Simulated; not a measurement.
C4H10OSi, SMILES C1C(C1)([SiH2]O)C.

Coordinates come from a B3LYP-D3(BJ)/def2-SVP optimisation. This is a generated structure with no PubChem entry under its InChIKey; it may be hypothetical. One conformer was computed; it need not be the lowest.

Two levels are set side by side: PBE/def2-SVPD and CAM-B3LYP/def2-SVPD. Energy differences of separate SCF runs at the same geometry; the states with an electron removed or added have multiplicity 2 and 2. Differences are taken from unrounded values.

```
quantity                            PBE
---------------------------------  ----
vertical ionisation energy (eV)    9.36
vertical singlet–triplet gap (eV)  5.95
```

Problem. These are the PBE values. What does CAM-B3LYP give? (The exact figures need the calculation; the answer reports its results.)

Solution. 
```json
[
 {"quantity": "vertical ionisation energy (eV)", "CAM-B3LYP": "9.98", "PBE minus CAM-B3LYP": "-0.61"},
 {"quantity": "vertical singlet–triplet gap (eV)", "CAM-B3LYP": "6.90", "PBE minus CAM-B3LYP": "-0.95"}
]
```
